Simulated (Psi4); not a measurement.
Psi4 was given this input for the SiF5⁻ anion as a square pyramid, which is the saddle point for fluorine exchange and not the trigonal-bipyramidal minimum:
```
memory 2 GB

molecule {
-1 1
F    -0.99746614   -1.12059139   -0.70097454
Si    0.01274662   -0.03699652    0.01793959
F     1.18066654   -0.53093026   -1.03255443
F    -0.95822949   -0.11468405    1.34561246
F    -0.46470217    1.34877877   -0.65402209
F     1.21990319    0.47497708    1.01403257
}

set {
  basis def2-svp
}

energy('mp2')
print_variables()
```

Task: What number of basis functions does MP2/def2-SVP in Psi4 give?

Result: 88

Task: Estimate the total energy that MP2/def2-SVP returns for this input.

Result: -787.0173 Eh
